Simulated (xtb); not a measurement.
C4H10Si2, SMILES C=C[SiH2]/C=C/[SiH3]. All values are semi-empirical tight-binding results from xtb (GFN2-xTB unless named), good for trends rather than for accurate numbers. Geometry: GFN2-xTB. The structure was generated by enumeration; whether it is a known compound was not checked. One conformer was computed; it need not be the lowest.

Computed properties:
```
Quantity                                        Result
---------------------------------------  -------------
orbital gap                                    3.49 eV
dipole moment                                   0.23 D
zero-point energy                        70.6 kcal/mol
G − E(el) at 298.15 K (modified RRHO)    48.2 kcal/mol
static polarisability (D4 model)           106.2 bohr³
solvation energy, GFN2-xTB/ALPB(water)    0.5 kcal/mol
solvation energy, GFN2-xTB/ALPB(ch2cl2)  -4.5 kcal/mol
```
